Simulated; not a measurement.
Geometry (Å), basis def2-TZVPD:
```xyz
17

C      2.62354    -0.07648    -0.62402
C      1.13920     0.28693    -0.66902
C      0.33195    -0.26908     0.51362
C     -1.15402     0.08277     0.49110
C     -1.77381     0.99377     1.27084
C     -1.92997    -0.71640    -0.54593
H      3.08550     0.29062     0.29771
H      3.18039     0.34716    -1.46706
H      2.76223    -1.16194    -0.64533
H      0.70747    -0.07308    -1.60848
H      1.02401     1.37533    -0.67561
H      0.48081    -1.36486     0.52888
H      0.76811     0.12054     1.43945
H     -1.01293     1.43873     1.95975
H     -2.97952    -0.42390    -0.49863
H     -1.86075    -1.80406    -0.37339
H     -1.57667    -0.55362    -1.57688
```

Output of a run of the program:

```
WARN dft: RAYON_NUM_THREADS=12 ignored (pool sized by the plan → 12); use --threads N
Functional definition: CAM-B3LYP
integrals: 0.36 GiB planned
1605 factors; their error is unknown
integrals: 0.41 GiB planned
792 factors; integrals over basis functions are off by at most 7.3e-6 eV
0.49 GiB of the device are held for the grids
2.17 GiB of device memory are held for the factors and their scratch space
mean field: 2.46 GiB planned
mean field evaluation 1: about -6390.3265 eV, gradient 5.5e1 eV
mean field evaluation 2: about -6360.1388 eV, gradient 8.3e1 eV
mean field evaluation 4: about -6397.4799 eV, gradient 1.3e1 eV
mean field evaluation 8: about -6398.1761 eV, gradient 2.6e-1 eV
mean field evaluation 16: about -6398.1299 eV, gradient 1.2e-3 eV
mean field -6398.12984306 eV, -235.1269349241 hartree, gradient 2.5e-5 eV, S^2 0.000000; 0 other end points of the search recorded, 0 dependent functions left out
the calculation of the forces begins
reference -6398.13001570 eV, -235.1269412686 hartree; 24, 24 occupied and 297, 297 virtual orbitals, 1605 factors
Total energy: -6398.13001570 eV, -235.1269412686 hartree
Atom 0 at     2.623541    -0.076484    -0.624017 Å, force    -0.085591     0.012379     0.017209 eV/Å
Atom 1 at     1.139200     0.286934    -0.669021 Å, force     0.027274    -0.025422     0.058259 eV/Å
Atom 2 at     0.331946    -0.269075     0.513625 Å, force     0.014067     0.061844    -0.041168 eV/Å
Atom 3 at    -1.154023     0.082766     0.491097 Å, force    -0.157155     0.074557     0.037845 eV/Å
Atom 4 at    -1.773806     0.993772     1.270841 Å, force     0.387669    -0.198317    -0.085068 eV/Å
Atom 5 at    -1.929966    -0.716401    -0.545926 Å, force     0.015428     0.004832     0.004202 eV/Å
Atom 6 at     3.085498     0.290624     0.297710 Å, force    -0.018733    -0.010330    -0.036302 eV/Å
Atom 7 at     3.180394     0.347161    -1.467062 Å, force    -0.044686    -0.020113     0.042411 eV/Å
Atom 8 at     2.762230    -1.161942    -0.645328 Å, force    -0.006443     0.037715    -0.002109 eV/Å
Atom 9 at     0.707470    -0.073081    -1.608481 Å, force     0.018127     0.013144     0.032887 eV/Å
Atom 10 at     1.024007     1.375330    -0.675607 Å, force     0.010403    -0.041306    -0.003620 eV/Å
Atom 11 at     0.480808    -1.364865     0.528877 Å, force    -0.043711     0.080278     0.008333 eV/Å
Atom 12 at     0.768114     0.120545     1.439449 Å, force    -0.010263    -0.009066    -0.023817 eV/Å
Atom 13 at    -1.012930     1.438728     1.959753 Å, force    -0.130164    -0.045178    -0.087930 eV/Å
Atom 14 at    -2.979523    -0.423899    -0.498629 Å, force     0.044287    -0.021495    -0.007508 eV/Å
Atom 15 at    -1.860750    -1.804058    -0.373393 Å, force    -0.003774     0.074388     0.015449 eV/Å
Atom 16 at    -1.576673    -0.553617    -1.576877 Å, force    -0.016736     0.012092     0.070927 eV/Å
Dipole moment:     1.684274    -0.698453    -0.874217 e Å
```

Problem. Write an input that produces this run.

Solution. Several could match; the one computed here: 
Input:
```yaml
crystal:
  periodic: [false, false, false]
  atoms:
    - {symbol: C, position_ang: [2.62354131, -0.07648354, -0.62401741]}
    - {symbol: C, position_ang: [1.13919953, 0.28693350, -0.66902059]}
    - {symbol: C, position_ang: [0.33194608, -0.26907549, 0.51362469]}
    - {symbol: C, position_ang: [-1.15402277, 0.08276627, 0.49109654]}
    - {symbol: C, position_ang: [-1.77380583, 0.99377239, 1.27084056]}
    - {symbol: C, position_ang: [-1.92996567, -0.71640079, -0.54592594]}
    - {symbol: H, position_ang: [3.08549782, 0.29062395, 0.29771044]}
    - {symbol: H, position_ang: [3.18039366, 0.34716136, -1.46706227]}
    - {symbol: H, position_ang: [2.76222977, -1.16194183, -0.64532784]}
    - {symbol: H, position_ang: [0.70746977, -0.07308123, -1.60848072]}
    - {symbol: H, position_ang: [1.02400676, 1.37533049, -0.67560707]}
    - {symbol: H, position_ang: [0.48080785, -1.36486480, 0.52887713]}
    - {symbol: H, position_ang: [0.76811436, 0.12054472, 1.43944894]}
    - {symbol: H, position_ang: [-1.01292965, 1.43872784, 1.95975301]}
    - {symbol: H, position_ang: [-2.97952325, -0.42389926, -0.49862897]}
    - {symbol: H, position_ang: [-1.86075003, -1.80405817, -0.37339295]}
    - {symbol: H, position_ang: [-1.57667287, -0.55361732, -1.57687699]}
basis:
  gaussian:
    orbitals: def2-TZVPD
hamiltonian:
  xc: {name: CAM-B3LYP}
total_charge: -1
output: {forces: true}
```
